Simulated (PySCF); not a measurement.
buckled Bi flake of 3 rings `[BiH]1[BiH][Bi]2[BiH][BiH][BiH][Bi]3[BiH][BiH][BiH][Bi]([BiH]1)[Bi]23` (charge 0, multiplicity 1), PySCF with ωB97X-D3(BJ)/def2-SVP // PBE-D3(BJ)/def2-SVP. The calculation was stopped at its time limit, during the triplet excitations. It leaves out spin–orbit coupling, which is strong in Bi and would mix and shift the excited states.

```python
import json, numpy as np
from pyscf import gto, dft
from fastk import lowrank_exchange
atoms = """
Bi    -4.275749    -2.735976     0.354140
Bi    -4.286181     0.028088    -0.931434
Bi    -2.181263     1.004173     1.039700
Bi    -2.267185     3.746211    -0.280292
Bi    -0.174284     4.802570     1.668215
Bi     2.059510     3.870294    -0.184889
Bi     2.072934     1.125364     1.131998
Bi     4.313566     0.275858    -0.745973
Bi     4.407279    -2.487424     0.538020
Bi     2.269710    -3.487363    -1.391722
Bi     0.063544    -2.567804     0.494154
Bi    -2.004634    -3.611380    -1.481301
Bi     0.014679     0.144039    -0.877313
H     -5.499967    -3.318280    -0.875854
H     -5.609158     0.546996     0.218210
H     -3.587819     4.263559     0.872784
H     -0.202186     6.427266     0.825540
H      3.296200     4.460418     1.024942
H      5.553644     0.867132     0.459783
H      5.713673    -2.995426    -0.639250
H      2.301063    -5.117619    -0.565544
H     -1.977474    -5.240995    -0.653715
"""
def scf(charge, spin, dm0=None):
    mol = gto.M(atom=atoms, basis='def2-svp', ecp={'Bi': 'def2-svp'}, charge=charge, spin=spin, verbose=4, max_memory=15120)
    mf = dft.KS(mol, xc='wb97x-d3bj').density_fit(auxbasis="def2-universal-jkfit")
    mf.grids.level = 3
    mf.conv_tol = 1e-8
    mf.max_cycle = 60
    mf.kernel(dm0)
    if not mf.converged:
        mf = mf.newton().run(mf.mo_coeff, mf.mo_occ).undo_soscf()
    return mf
mf = scf(0, 0)
lowrank_exchange(mf)  # same exchange matrices as the stock routine, built faster for response steps
e, occ = np.ravel(mf.mo_energy), np.ravel(mf.mo_occ)
ev = 27.211386245988
occupied, empty = np.sort(e[occ > 0]) * ev, np.sort(e[occ == 0]) * ev
print("highest occupied levels (eV):", np.round(occupied[-6:], 3))
print("lowest empty levels (eV):", np.round(empty[:6], 3))
res = dict(converged=bool(mf.converged), energy=mf.e_tot, dispersion=float(mf.get_dispersion()) if mf.do_disp() else 0.0, nlc=bool(mf.do_nlc()), nao=mf.mol.nao, cycles=mf.cycles,
           occupied=occupied[-8:].tolist(), empty=empty[:8].tolist(), dipole=mf.dip_moment().tolist(), s2=float(mf.spin_square()[0]),
           mulliken=mf.mulliken_pop(verbose=3)[1].tolist(), meta_lowdin=mf.mulliken_meta(verbose=3)[1].tolist())
mf.grids = dft.gen_grid.Grids(mf.mol).set(level=1).build()  # coarser grid for the response steps
res["stable_to_uks"] = bool(mf.stability(internal=False, external=True, return_status=True)[3])
for singlet, n in ((True, 6), (False, 3)):
    td = mf.TDA(); td.singlet = singlet; td.nstates = n; td.conv_tol = 1e-4; td.kernel(); td.analyze(verbose=3)
    res["singlets" if singlet else "triplets"] = dict(e=(td.e * ev).tolist(), converged=np.ravel(td.converged).tolist(), f=td.oscillator_strength().tolist() if singlet else None)
dm = mf.make_rdm1()
res["vertical"] = []
for charge, spin in [(1, 1), (-1, 1)]:
    ion = scf(charge, spin, np.array([dm / 2, dm / 2]) if dm.ndim == 2 else dm.sum(0))
    res["vertical"].append(dict(charge=charge, spin=spin, energy=ion.e_tot, converged=bool(ion.converged), s2=float(ion.spin_square()[0]), homo=float(np.ravel(ion.mo_energy)[np.ravel(ion.mo_occ) > 0].max() * ev)))
json.dump(res, open("result.json", "w"))
```

The last lines of the output (the first charges are Mulliken's; the second set, under the same heading, is from `mulliken_meta`, in meta-Löwdin orbitals, and puts about -0.71 on each H, which is implausible for Bi and H of nearly equal electronegativity, so it should not be read as real charge transfer):

```
charge of    8Bi =      0.10593
charge of    9Bi =      0.08427
charge of   10Bi =     -0.00357
charge of   11Bi =      0.08429
charge of   12Bi =     -0.06921
charge of   13H =     -0.08679
charge of   14H =     -0.08045
charge of   15H =     -0.08045
charge of   16H =     -0.08676
charge of   17H =     -0.08045
charge of   18H =     -0.08045
charge of   19H =     -0.08681
charge of   20H =     -0.08046
charge of   21H =     -0.08046
 ** Mulliken atomic charges  **
charge of    0Bi =      0.72044
charge of    1Bi =      0.69363
charge of    2Bi =      0.03333
charge of    3Bi =      0.69155
charge of    4Bi =      0.72613
charge of    5Bi =      0.69381
charge of    6Bi =      0.03213
charge of    7Bi =      0.69563
charge of    8Bi =      0.71694
charge of    9Bi =      0.69793
charge of   10Bi =      0.02430
charge of   11Bi =      0.69774
charge of   12Bi =     -0.03437
charge of   13H =     -0.71229
charge of   14H =     -0.71136
charge of   15H =     -0.71149
charge of   16H =     -0.70724
charge of   17H =     -0.71100
charge of   18H =     -0.71088
charge of   19H =     -0.71279
charge of   20H =     -0.70606
charge of   21H =     -0.70605
tot grids = 136080
rhf_real2complex: lowest eigs of H = [0.12939642 0.13182148 0.13230361]
<class 'pyscf.df.df_jk.DFRKS'> wavefunction is stable in the real -> complex stability analysis
rhf_external: lowest eigs of H = [0.06218749 0.06303613 0.06319167]
<class 'pyscf.df.df_jk.DFRKS'> wavefunction is stable in the RHF/RKS -> UHF/UKS stability analysis

******** <class 'pyscf.tdscf.rks.TDA'> for <class 'pyscf.df.df_jk.DFRKS'> ********
nstates = 6 singlet
deg_eia_thresh = 1.000e-03
wfnsym = None
conv_tol = 0.0001
eigh lindep = 1e-12
eigh level_shift = 0
eigh max_cycle = 100

Excitation energies (eV)
[3.57679666 3.6479877  3.64827045 3.74517873 3.75229938 3.75243438]

** Singlet excitation energies and oscillator strengths **
Excited State   1:      3.57680 eV    346.63 nm  f=0.0000
Excited State   2:      3.64799 eV    339.87 nm  f=0.0014
Excited State   3:      3.64827 eV    339.84 nm  f=0.0013
Excited State   4:      3.74518 eV    331.05 nm  f=0.0062
Excited State   5:      3.75230 eV    330.42 nm  f=0.0359
Excited State   6:      3.75243 eV    330.41 nm  f=0.0369

******** <class 'pyscf.tdscf.rks.TDA'> for <class 'pyscf.df.df_jk.DFRKS'> ********
nstates = 3 triplet
deg_eia_thresh = 1.000e-03
wfnsym = None
conv_tol = 0.0001
eigh lindep = 1e-12
eigh level_shift = 0
eigh max_cycle = 100
```
